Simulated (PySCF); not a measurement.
B(Cl)3(OH2) (BCl₃H₂O), SMILES B(Cl)(Cl)Cl.O (of its parts, which are bonded in the computed structure), neutral, multiplicity 1.

The structure is a stationary point at ωB97X-D3(BJ)/def2-SVP. The structure was generated by enumeration; whether it is a known compound was not checked.

Method: r2SCAN/def2-TZVP in PySCF.

The molecule is in vacuum.

Computed frontier levels, gap, dipole moment and polarisability:
```yaml
highest_occupied_level: -7.29 eV
lowest_empty_level: -0.73 eV
orbital_gap: 6.55 eV
dipole_moment: 4.70 D
quadrupole, principal values (traceless, Buckingham form, about the centre of nuclear charge): -8.04, -4.16, 12.20 D·Å
mean_static_polarisability: 56.3 bohr³ (8.35 Å³)
polarisability_principal_values: 49.5, 59.5, 60.1 bohr³
```
